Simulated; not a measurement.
Program: an electronic-structure code. Geometries: PBE0-D4/def2-TZVP. ΔE: electronic, gas phase. CBS: MP2 limit from def2 TZ/QZ plus the TZ coupled-cluster correction, frozen cores. This one scheme is used for every species. Functionals use def2-TZVPP. For As outer-core shells are correlated without core-valence functions, which leaves a few kJ/mol of doubt a bond. Scalar relativity is left out up to krypton. One conformer a species, not always the lowest.

`[SiH3]C[AsH][SiH3]` + `OBF` → `FBOC[SiH3]` + `[SiH3][AsH2]`  (substitution at a C–As bond)

| level | ΔE (kcal/mol) | difference from CCSD(T)/CBS |
| --- | --- | --- |
| PBE-D4 | 18.1 | -1.6 |
| r2SCAN-D4 | 17.9 | -1.8 |
| PBE0-D4 | 18.8 | -0.9 |
| ωB97X-V | 17.1 | -2.6 |
| PBE0 | 17.8 | -1.9 |
| SCS-MP2/def2-TZVPP | 20.3 | 0.6 |
| CCSD/def2-TZVPP | 18.9 | -0.8 |
| CCSD(T)/def2-TZVPP | 19.5 | -0.2 |
| SCS-MP2/def2-QZVPP | 20.4 | 0.7 |
| MP2/CBS(def2) | 22.6 | 2.9 |
| CCSD(T)/CBS | 19.7 | 0 |

Largest T1 diagnostic among the species: 0.013.

In def2-TZVPP, CCSD(T) changes the Hartree–Fock value by +4.2 kcal/mol (the triples alone add +0.6 kcal/mol) and MP2 changes it by +7.1 kcal/mol. The D4 term adds +1.8 kcal/mol with B3LYP and +1.0 kcal/mol with PBE0; it sums over pairs of atoms, weighted by their polarisabilities, and B3LYP, whose exchange is more repulsive, gets the larger term. From PBE to PBE0 (25 % exact exchange), in def2-TZVPP and without D4, ΔE moves by +0.8 kcal/mol.

B3LYP here is the variant with VWN-RPA as its local correlation; programs differ in this.

CCSD(T)/CBS has its own doubt, a few kJ/mol and more with outer-core shells, so smaller differences from it don't rank the levels.

Wall times of runs on species here (5 to 13 atoms): PBE0-D4/def2-TZVPP single point (4 runs), 1.2 to 6 s each on 2 to 4 threads; wB97X-V/def2-TZVPP single point (4 runs), 3.6 to 14 s each on 2 to 4 threads; MP2/def2-QZVPP single point (3 runs), 6.5 to 43 s each on 4 threads; CCSD(T)/def2-TZVPP single point (4 runs), 9.5 s to 6.6 min each on 2 to 4 threads. The processor was Arm Neoverse V1 (where recorded). Some hosts were shared, and the program was a development build.
